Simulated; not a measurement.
Gas-phase electronic energies from the program, PBE0-D4/def2-TZVP geometries. CBS: MP2 limit from def2 TZ/QZ plus the TZ coupled-cluster correction, frozen cores. This one scheme is used for every species, atoms too. Functionals use def2-TZVPP. B3LYP here is the variant with VWN-RPA as its local correlation; programs differ in this. Open shells (•) are unrestricted, without spin–orbit coupling. Spin–orbit coupling would lower the free atoms: a little for C, F, O, Si. One conformer a species, not always the lowest. Close contacts that the SMILES don't draw, and that count in the energies: H···Si 1.63 Å in `O[SiH]1[SiH2]C1(F)F`.

Consider the atomization: `O[SiH]1[SiH2]C1(F)F` → C• + 2 F• + 4 H• + O• + 2 Si•.

`O[SiH]1[SiH2]C1(F)F`:

Z-matrix (Å, degrees):
```
Si
Si 1 2.590
C 1 1.860 2 49.5
O 1 1.630 2 129.9 3 96.3
H 1 1.470 2 115.2 3 -113.9
H 1 1.627 2 41.5 3 155.6
H 2 1.533 1 70.9 3 104.0
F 3 1.378 1 112.4 2 113.7
F 3 1.357 1 121.4 2 -117.1
H 4 0.960 1 117.6 2 -46.2
```

Problem. What is ΔE at CCSD(T)/CBS? (Estimate.)

Solution. Computed: +3430.4 kJ/mol.

Problem. What do these levels give: PBE0-D4, B3LYP-D4, ωB97M-V, PBE, B3LYP, SCS-MP2/def2-TZVPP, CCSD/def2-TZVPP, HF/def2-QZVPP, MP2/def2-QZVPP, SCS-MP2/def2-QZVPP, HF/CBS(def2), CCSD/CBS(def2)? (Estimate.)

Solution. Computed: PBE0-D4 3416.5, B3LYP-D4 3409.0, ωB97M-V 3449.0, PBE 3502.0, B3LYP 3367.3, SCS-MP2/def2-TZVPP 3357.8, CCSD/def2-TZVPP 3241.7, HF/def2-QZVPP 2314.4, MP2/def2-QZVPP 3474.4, SCS-MP2/def2-QZVPP 3433.7, HF/CBS(def2) 2315.6, CCSD/CBS(def2) 3359.5 kJ/mol.

Largest T1 diagnostic among the species: 0.015.

In def2-TZVPP, CCSD(T) changes the Hartree–Fock value by +1006.2 kJ/mol (the triples alone add +70.9 kJ/mol) and MP2 changes it by +1097.5 kJ/mol; breaking electron pairs costs correlation energy, which Hartree–Fock lacks. From PBE to PBE0 (25 % exact exchange), in def2-TZVPP and without D4, ΔE moves by −107.2 kJ/mol: exact exchange takes away binding that semilocal exchange gives to molecules.

For atomizations the MP2-based limit and the directly extrapolated one differ by several kJ/mol either way, and by 10 to 25 for some Ge, Se and Sn compounds, so smaller differences from it don't rank the levels.

Wall times of runs on species here (10 atoms): PBE0-D4/def2-TZVPP single point, 2 s; B3LYP-D4/def2-TZVPP single point, 3.1 s; wB97M-V/def2-TZVPP single point, 6.5 s; MP2/def2-QZVPP single point, 14 s; PBE0-D4/def2-TZVP relaxation, 28 s; CCSD(T)/def2-TZVPP single point, 1.7 min. They ran on 4 threads of AMD EPYC 9R45. The hosts were shared, so the times are rough. The program was a development build.
